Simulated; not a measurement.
Reactions of CH3GeNO (`O=C=[N][GeH3]`).

Isolated molecules relaxed with PBE0-D4/def2-TZVP; ΔE leaves out vibrations. CCSD(T)/CBS adds triple-zeta CCSD(T) − MP2 to the extrapolated MP2 energy (def2 sets, frozen cores). This one scheme is used for every species. DFT in def2-TZVPP. B3LYP here is the variant with VWN-RPA as its local correlation; programs differ in this. For Ga, Ge, Se outer-core shells are correlated without core-valence functions, which leaves a few kJ/mol of doubt a bond. Scalar relativity is left out up to krypton. Each species was taken in one conformer, which may not be the lowest.

```json
{"reaction": "`O=C=[N][GeH3]` + `N=CCl` → `N=[C](Cl)[GeH3]` + `N=C=O`", "CCSD(T)/CBS(def2) (kcal/mol)": "?"}
{"reaction": "`O=C=[N][GeH3]` + `NCS` → `SC[NH][GeH3]` + `N=C=O`", "CCSD(T)/CBS(def2) (kcal/mol)": "7.0"}
{"reaction": "`O=C=[N][GeH3]` + `NC[SiH2]BF` → `NC[SiH2][GeH3]` + `O=C=NBF`", "CCSD(T)/CBS(def2) (kcal/mol)": "-29.4"}
{"reaction": "`O=C=[N][GeH3]` + `C1=CN1` → `[GeH3][N]1C=C1` + `N=C=O`", "CCSD(T)/CBS(def2) (kcal/mol)": "13.3"}
{"reaction": "`O=C=[N][GeH3]` + `[SiH3]B[SiH2][SiH3]` → `[SiH3][SiH2][BH][GeH3]` + `O=C=N[SiH3]`", "CCSD(T)/CBS(def2) (kcal/mol)": "?"}
{"reaction": "`O=C=[N][GeH3]` + `F[SiH2][GaH2]` → `[GaH2][GeH3]` + `O=C=N[SiH2]F`", "CCSD(T)/CBS(def2) (kcal/mol)": "-22.7"}
{"reaction": "`O=C=[N][GeH3]` + `[SiH3][Se][GeH3]` → `[GeH3][Se][GeH3]` + `O=C=N[SiH3]`", "CCSD(T)/CBS(def2) (kcal/mol)": "?"}
{"reaction": "`O=C=[N][GeH3]` + `OC#C[SiH3]` → `[SiH3]C#C[O][GeH3]` + `N=C=O`", "CCSD(T)/CBS(def2) (kcal/mol)": "-0.1"}
{"reaction": "`O=C=[N][GeH3]` + `N[SiH3]` → `[SiH3][NH][GeH3]` + `N=C=O`", "CCSD(T)/CBS(def2) (kcal/mol)": "7.6"}
{"reaction": "`O=C=[N][GeH3]` + `N=C=S` → `S=C=[N][GeH3]` + `N=C=O`", "CCSD(T)/CBS(def2) (kcal/mol)": "-2.2"}
```

Q: Fill in the missing values. (Estimate.)

A: Computed: `O=C=[N][GeH3]` + `N=CCl` → `N=[C](Cl)[GeH3]` + `N=C=O`: +12.5 kcal/mol; `O=C=[N][GeH3]` + `[SiH3]B[SiH2][SiH3]` → `[SiH3][SiH2][BH][GeH3]` + `O=C=N[SiH3]`: -13.6 kcal/mol; `O=C=[N][GeH3]` + `[SiH3][Se][GeH3]` → `[GeH3][Se][GeH3]` + `O=C=N[SiH3]`: -9.6 kcal/mol.

Largest T1 diagnostic: 0.019, for `N=C=S`.

Wall times of runs on species here (4 to 13 atoms): PBE0-D4/def2-TZVPP single point (25 runs), 0.6 to 5.5 s each on 2 to 4 threads; PBE0-D4/def2-TZVP relaxation (25 runs), 4 to 78 s each on 2 to 4 threads; CCSD(T)/def2-TZVPP single point (25 runs), 3.2 s to 5.5 min each on 2 to 4 threads, plus one NVIDIA H100 GPU for 3 of the runs; PBE0-D4/def2-TZVP vibrational analysis (19 runs), 15 s to 2.4 min each on 2 to 4 threads. They ran on various AMD EPYC, Arm Neoverse and Intel Xeon processors (where recorded). Some hosts and some GPUs were shared, and the program was a development build.
